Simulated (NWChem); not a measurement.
```tsv
	SMILES	formula	geometry optimised at
A	C=[CH][GeH2][F]	C2H5FGe	B3LYP/6-31G* (spherical d)
B	[NH2][Ti](=[S])[Cl]	TiNH2SCl	PBE0/def2-SVP
C	[CH3][Al]([OH])[Cl]	CH4AlClO	B3LYP/6-31G* (spherical d)
D	[SH][GeH3]	GeH4S	PBE-D3(BJ)/def2-SVP
```

Q: Rank by dipole moment, lowest first, as NWChem gives it at Hartree-Fock/pcseg-1. Flexible species stand in one conformer each, which need not be the lowest.

A: C (0.84 D), D (1.67 D), A (2.55 D), B (4.14 D)
